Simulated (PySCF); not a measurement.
Which level of theory gave which numbers?

Species: Co(CN)(CO)4, C5CoNO4 (singlet state).
SMILES: `N#[C][Co](<-[C-]#[O+])(<-[C-]#[O+])(<-[C-]#[O+])<-[C-]#[O+]`

The closed-shell ground state was solved 3 times with PySCF (density fitting, gas phase), always in the pcSseg-1 (pcSseg-2 on Co) basis (243 functions), with these functionals: B3LYP, PBE and PBE0. Isolated species at its PBE0-D3(BJ)/def2-SVP geometry, gas phase.

```json
{"row": "P", "total energy (Eh)": "-1929.0387", "HOMO (eV)": "-7.98", "LUMO (eV)": "-2.18", "dipole (D)": "5.23"}
{"row": "Q", "total energy (Eh)": "-1928.2511", "HOMO (eV)": "-6.95", "LUMO (eV)": "-3.38", "dipole (D)": "4.78"}
{"row": "R", "total energy (Eh)": "-1928.1412", "HOMO (eV)": "-8.25", "LUMO (eV)": "-1.94", "dipole (D)": "5.28"}
```

**Question.** Which functional belongs to which row?

**Answer.** P = B3LYP, Q = PBE, R = PBE0. By rising HOMO–LUMO gap: PBE (GGA) 3.57 eV; B3LYP (global hybrid, 20 % exact exchange) 5.80 eV; PBE0 (global hybrid, 25 % exact exchange) 6.31 eV. Total energies of different functionals aren't bounds to one another; each is stationary for its own functional.

Wall times with 11 atoms in the input: B3LYP/pcSseg-1 Co:pcSseg-2 NMR shielding, 71 s; PBE0/pcSseg-1 Co:pcSseg-2 NMR shielding, 95 s; PBE/pcSseg-1 Co:pcSseg-2 NMR shielding, 3.2 min. They ran on one thread of Arm Neoverse V1. This isn't a like-for-like benchmark. The hosts were shared with other jobs, which can slow a run.
